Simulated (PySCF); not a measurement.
PySCF input file for In(F)(Cl)2(OH2) (Cl2FH2InO), SMILES O.[F][In]([Cl])[Cl] (of its parts, which are bonded in the computed structure), neutral, multiplicity 1, TDA-PBE/def2-SVPD. Geometry: PBE0-D3(BJ)/def2-SVP. The structure was generated by enumeration; whether it is a known compound was not checked. The def2 effective core potentials stand for the cores of In; spin–orbit coupling is left out.

```python
import numpy as np
from pyscf import gto, scf, dft, tdscf

mol = gto.M(
    atom='''
    In    0.12734494    0.04031960   -0.06582062
    F     0.84708255    1.77107651   -0.71889024
    Cl    1.35636440   -1.11467746    1.52746251
    Cl   -1.46693098   -0.95847882   -1.44473098
    O    -1.15872327    1.65968080    0.91014560
    H    -2.06751879    1.71164038    0.58347471
    H    -0.64670859    2.33922135    0.42414730
    ''',
    basis='def2-SVPD',
    ecp={'In': 'def2-svp'},
    charge=0,
    spin=0,
    max_memory=1600,
    verbose=4,
)
mf = dft.RKS(mol, xc='pbe').density_fit(auxbasis='def2-universal-jkfit')
mf.grids.level = 3
mf.conv_tol = 1e-9
mf.max_cycle = 100
mf.kernel()
mf.grids = dft.Grids(mol).set(level=1).build(with_non0tab=True)  # coarser grid for the response kernel
td = tdscf.TDA(mf)
td.singlet = True
td.nstates = 10
td.conv_tol = 1e-4
td.positive_eig_threshold = 1e-6
td.kernel(x0=td.get_init_guess(mf, 15))
td.analyze()
tt = tdscf.TDA(mf)
tt.singlet = False
tt.nstates = 4
tt.conv_tol = 1e-4
tt.positive_eig_threshold = 1e-6
tt.kernel(x0=tt.get_init_guess(mf, 9))
tt.analyze(verbose=3)
```

Program output:

```
PySCF version 2.14.0

[INPUT] verbose = 4
[INPUT] num. atoms = 7
[INPUT] num. electrons = 74
[INPUT] charge = 0
[INPUT] spin (= nelec alpha-beta = 2S) = 0
[INPUT] symmetry False subgroup None
[INPUT] Mole.unit = angstrom
[INPUT] Symbol           X                Y                Z      unit          X                Y                Z       unit  Magmom
[INPUT]  1 In     0.127344940000   0.040319600000  -0.065820620000 AA    0.240647059949   0.076193001452  -0.124382945149 Bohr   0.0
[INPUT]  2 F      0.847082550000   1.771076510000  -0.718890240000 AA    1.600754024398   3.346849549551  -1.358505667223 Bohr   0.0
[INPUT]  3 Cl     1.356364400000  -1.114677460000   1.527462510000 AA    2.563157241110  -2.106435116626   2.886485809441 Bohr   0.0
[INPUT]  4 Cl    -1.466930980000  -0.958478820000  -1.444730980000 AA   -2.772097795840  -1.811262465996  -2.730145875874 Bohr   0.0
[INPUT]  5 O     -1.158723270000   1.659680800000   0.910145600000 AA   -2.189669634460   3.136342166199   1.719925917478 Bohr   0.0
[INPUT]  6 H     -2.067518790000   1.711640380000   0.583474710000 AA   -3.907044270492   3.234531541946   1.102607402510 Bohr   0.0
[INPUT]  7 H     -0.646708590000   2.339221350000   0.424147300000 AA   -1.222102117504   4.420487696235   0.801522233474 Bohr   0.0

nuclear repulsion = 417.593613238246
number of shells = 60
number of NR pGTOs = 243
number of NR cGTOs = 148
basis = def2-SVPD
ecp = {'In': 'def2-svp'}


[settings echo left out]
init E= -1264.6903340085
  HOMO = -0.636063613988628  LUMO = -0.584391431132691  gap/eV = 1.40607
cycle= 1 E= -1284.39451255663  delta_E= -19.7  |g|= 2.62  |ddm|= 15.2
  HOMO = 0.0672887928222005  LUMO = 0.0794030987519098  gap/eV = 0.32965
cycle= 2 E= -1244.04136557743  delta_E= 40.4  |g|= 9.41  |ddm|= 53.9
  HOMO = -0.36689989849446  LUMO = -0.263805032794281  gap/eV = 2.80535
cycle= 3 E= -1285.80307490516  delta_E= -41.8  |g|= 0.926  |ddm|= 53.9
  HOMO = -0.221105405856349  LUMO = -0.121261327372039  gap/eV = 2.71690
cycle= 4 E= -1285.69008055382  delta_E= 0.113  |g|=  1.2  |ddm|= 2.97
  HOMO = -0.276699834352143  LUMO = -0.122179610244144  gap/eV = 4.20471
cycle= 5 E= -1286.00227418069  delta_E= -0.312  |g|= 0.184  |ddm|= 1.23
  HOMO = -0.292035515191902  LUMO = -0.128014443228307  gap/eV = 4.46324
cycle= 6 E= -1286.00675205153  delta_E= -0.00448  |g|= 0.121  |ddm|= 0.31
  HOMO = -0.290321761579775  LUMO = -0.128749415094822  gap/eV = 4.39661
cycle= 7 E= -1286.00954505403  delta_E= -0.00279  |g|= 0.0515  |ddm|= 0.146
  HOMO = -0.288926785784341  LUMO = -0.128532920251256  gap/eV = 4.36454
cycle= 8 E= -1286.01004204695  delta_E= -0.000497  |g|= 0.00725  |ddm|= 0.0481
  HOMO = -0.289483291041034  LUMO = -0.128731922794848  gap/eV = 4.37427
cycle= 9 E= -1286.01005351609  delta_E= -1.15e-05  |g|= 0.00183  |ddm|= 0.0113
  HOMO = -0.289311394070764  LUMO = -0.128592866032787  gap/eV = 4.37337
cycle= 10 E= -1286.01005443989  delta_E= -9.24e-07  |g|= 0.000531  |ddm|= 0.00337
  HOMO = -0.289301531988758  LUMO = -0.128599725757836  gap/eV = 4.37292
cycle= 11 E= -1286.01005452844  delta_E= -8.86e-08  |g|= 0.000138  |ddm|= 0.00106
  HOMO = -0.289316558281022  LUMO = -0.128607787396876  gap/eV = 4.37311
cycle= 12 E= -1286.01005453426  delta_E= -5.82e-09  |g|= 2.22e-05  |ddm|= 0.000239
  HOMO = -0.2893162147377  LUMO = -0.128607847657664  gap/eV = 4.37310
cycle= 13 E= -1286.01005453439  delta_E= -1.26e-10  |g|= 7.23e-06  |ddm|= 3.28e-05
  HOMO = -0.289316627393531  LUMO = -0.128607752827119  gap/eV = 4.37311
Extra cycle  E= -1286.01005453438  delta_E= 1.34e-11  |g|= 9.89e-06  |ddm|= 2.13e-05
converged SCF energy = -1286.01005453438
tot grids = 36144
Overwritten attributes  positive_eig_threshold  of <class 'pyscf.tdscf.rks.TDA'>


******** <class 'pyscf.tdscf.rks.TDA'> for <class 'pyscf.df.df_jk.DFRKS'> ********
nstates = 10 singlet
deg_eia_thresh = 1.000e-03
wfnsym = None
conv_tol = 0.0001
eigh lindep = 1e-12
eigh level_shift = 0
eigh max_cycle = 100


Excitation energies (eV)
[4.54787321 4.60663966 4.70382983 4.81490655 5.4249136  5.52968181
 6.32332985 6.35369473 6.46928079 6.58117405]

** Singlet excitation energies and oscillator strengths **
Excited State   1:      4.54787 eV    272.62 nm  f=0.0097
      36 -> 38       -0.14432
      37 -> 38        0.68652
Excited State   2:      4.60664 eV    269.14 nm  f=0.0027
      36 -> 38        0.68895
      37 -> 38        0.13685
Excited State   3:      4.70383 eV    263.58 nm  f=0.0298
      35 -> 38        0.69413
Excited State   4:      4.81491 eV    257.50 nm  f=0.0239
      34 -> 38        0.69960
Excited State   5:      5.42491 eV    228.55 nm  f=0.0466
      31 -> 38        0.19789
      32 -> 38        0.23698
      33 -> 38        0.62556
Excited State   6:      5.52968 eV    224.22 nm  f=0.0316
      31 -> 38       -0.14362
      32 -> 38        0.65585
      33 -> 38       -0.19877
Excited State   7:      6.32333 eV    196.07 nm  f=0.0422
      31 -> 38        0.45256
      36 -> 39        0.43576
      37 -> 39        0.27814
Excited State   8:      6.35369 eV    195.14 nm  f=0.0034
      31 -> 38        0.15592
      36 -> 39        0.22468
      37 -> 39       -0.64748
Excited State   9:      6.46928 eV    191.65 nm  f=0.0061
      30 -> 38        0.11204
      35 -> 39       -0.68025
      36 -> 39       -0.13559
Excited State  10:      6.58117 eV    188.39 nm  f=0.0191
      29 -> 38        0.10435
      30 -> 38       -0.42013
      34 -> 39        0.52218
      36 -> 39       -0.11862

** Transition electric dipole moments (AU) **
state          X           Y           Z        Dip. S.      Osc.
  1         0.2094     -0.0086      0.2085      0.0874      0.0097
  2         0.1141      0.0144      0.1052      0.0243      0.0027
  3         0.0901      0.4953     -0.0741      0.2589      0.0298
  4         0.3317     -0.0953     -0.2893      0.2028      0.0239
  5        -0.4750      0.0931     -0.3409      0.3505      0.0466
  6        -0.0631      0.2100      0.4306      0.2335      0.0316
  7         0.3897     -0.0559      0.3427      0.2725      0.0422
  8         0.1103      0.0056      0.0970      0.0216      0.0034
  9         0.0647     -0.1812      0.0363      0.0384      0.0061
 10         0.2758      0.2051     -0.0199      0.1185      0.0191

WARN: ECP detected. Skipping calculation of transition velocity and magnetic dipole moments, which have not yet been implemented.



******** <class 'pyscf.tdscf.rks.TDA'> for <class 'pyscf.df.df_jk.DFRKS'> ********
nstates = 4 triplet
deg_eia_thresh = 1.000e-03
wfnsym = None
conv_tol = 0.0001
eigh lindep = 1e-12
eigh level_shift = 0
eigh max_cycle = 100


Excitation energies (eV)
[4.21462807 4.303663   4.33425491 4.47438777]

** Triplet excitation energies and oscillator strengths **
Excited State   1:      4.21463 eV    294.18 nm  f=0.0000
Excited State   2:      4.30366 eV    288.09 nm  f=0.0000
Excited State   3:      4.33425 eV    286.06 nm  f=0.0000
Excited State   4:      4.47439 eV    277.10 nm  f=0.0000
```

The run converged.
